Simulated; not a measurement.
InH2(OEt) (C₂H₇InO), relaxed as a singlet with RKS PBE-D4/def2-SVP, starting from the GFN2-xTB geometry. Force threshold 0.02 eV/Å.

In the def2 sets In takes a core potential; there is no spin–orbit coupling. Another isomer (singlet) lies 0.94 eV lower at PBE0-D4/def2-TZVP; other spin states weren't run for this one.

Start:

```xyz
11

C    -1.121   -0.308    0.240
C    -0.363    0.774    1.002
In    1.478   -0.589   -1.369
O    -0.357   -0.895   -0.778
H     1.742   -1.641   -2.665
H     2.595    0.523   -0.700
H    -2.025    0.126   -0.211
H    -1.435   -1.097    0.938
H    -0.990    1.206    1.780
H     0.533    0.339    1.457
H    -0.057    1.561    0.305
```

(1) Estimate the energy that the relaxation releases and the steps that it takes.

(2) Does the start keep its bonding and symmetry?

(3) Predict the relaxed structure.

Results:

(1) 13.2 kJ/mol, in 6 steps; 15 s on 2 threads of Intel Xeon Platinum 8488C on a shared host. No frequencies were taken in this run, so the end may be a saddle point.

(2) By distances, no bond broke or formed. The bond that changes most is In3–O4, from 1.95 to 2.03 Å (atoms count from 1). Point group Cs at the start, Cs at the end, both within 0.05 Å.

(3) 
| atom | x (Å) | y (Å) | z (Å) |
| --- | --- | --- | --- |
| C1 | -1.0957 | -0.3054 | 0.2280 |
| C2 | -0.3643 | 0.7804 | 1.0101 |
| In3 | 1.5367 | -0.6254 | -1.4379 |
| O4 | -0.3722 | -0.9198 | -0.8068 |
| H5 | 1.7628 | -1.7210 | -2.7515 |
| H6 | 2.5235 | 0.5511 | -0.6390 |
| H7 | -2.0322 | 0.1315 | -0.2011 |
| H8 | -1.4380 | -1.0938 | 0.9447 |
| H9 | -1.0171 | 1.2069 | 1.8000 |
| H10 | 0.5461 | 0.3804 | 1.5064 |
| H11 | -0.0495 | 1.6151 | 0.3472 |
Bond lengths: 1 × C–C 1.52 Å; 1 × C–O 1.40 Å; 1 × In–O 2.03 Å; 5 × C–H 1.11 to 1.12 Å; 2 × H–In 1.73 Å.
